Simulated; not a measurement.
Cost against result

Saddle point of C3H8BF, closed shell (C₃H₈BF ([CH3][CH2][B]([CH3])[F]) → CH₂BF ([CH2][B][F]) + C₂H₆ (CC); bonds formed: C2–H5; bonds broken: B1–C2, C4–H5), PBE0-D4/def2-TZVP structure:

B1  (-0.860, 0.608, 0.423)
C2  (0.733, -0.135, 0.206)
C3  (0.748, -1.621, -0.104)
C4  (-1.091, 1.852, -0.254)
H5  (-0.235, 0.351, -0.671)
F6  (-1.649, -0.232, 1.116)
H7  (1.485, 0.429, -0.352)
H8  (0.958, 0.044, 1.264)
H9  (1.716, -2.059, 0.146)
H10  (0.559, -1.811, -1.164)
H11  (-0.017, -2.143, 0.471)
H12  (-0.291, 2.367, -0.777)
H13  (-2.056, 2.350, -0.304)
(Å)

Barriers are electronic and count from the start structure reached by relaxing down the imaginary mode.

Program: an electronic-structure code. Basis: as named in each row. Cores are frozen in the correlated methods. B3LYP uses VWN-RPA correlation. Extrapolation: Hartree–Fock as exp(−7.88 √X), correlation as X^−2.97.

Times are rough, for one single point on 8 threads of a shared host (Intel Xeon Platinum 8488C).

The estimate by CCSD(T) at an estimated basis limit (MP2 extrapolated from triple and quadruple zeta, plus CCSD(T) − MP2 in triple zeta) is 75.62 kcal/mol.

```csv
method,basis,time (s),barrier (kcal/mol),method less estimate
HF,STO-3G,under 1,146.37,70.75
PBE-D4,STO-3G,under 1,103.29,27.67
SPW92,def2-SVP,under 1,63.64,-11.98
B3LYP-D4,6-31G,under 1,80.29,4.67
PBE-D4,def2-SVP,under 1,67.12,-8.50
PBE0-D4,def2-SVP,under 1,73.58,-2.04
SPW92,def2-TZVPP,under 1,63.43,-12.18
PBE-D4,def2-TZVPP,1,66.90,-8.72
B3LYP-D4,def2-TZVPP,1,74.35,-1.27
BLYP-D4,def2-TZVPP,2,69.60,-6.02
BHLYP-D4,def2-TZVPP,2,81.66,6.04
PBE0-D4,def2-TZVPP,2,73.00,-2.62
r2SCAN-D4,def2-TZVPP,2,71.30,-4.32
CAM-B3LYP-D4,def2-TZVPP,2,77.43,1.81
r2SCAN0-D4,def2-TZVPP,2,75.55,-0.07
wB97M-V,def2-SVP,2,76.74,1.12
RPA on PBE,def2-TZVPP,3,74.93,-0.69
CCSD(T),def2-SVP,3,77.78,2.16
B2PLYP,def2-TZVPP,3,75.62,0.00
B97M-V,def2-TZVPP,4,73.99,-1.63
PBE-QIDH,def2-TZVPP,4,76.90,1.28
wB97X-V,def2-TZVPP,4,78.47,2.85
wB97M-V,def2-TZVPP,4,76.24,0.62
MP2,def2-QZVPP,17,74.56,-1.06
CCSD(T),def2-TZVPP,70,75.97,0.35
```

All methods are single points on the PBE0-D4 structures.

No T1 diagnostic of these runs exceeds 0.012.

Labels in which every atom is bracketed show which atoms are joined, not bond orders.
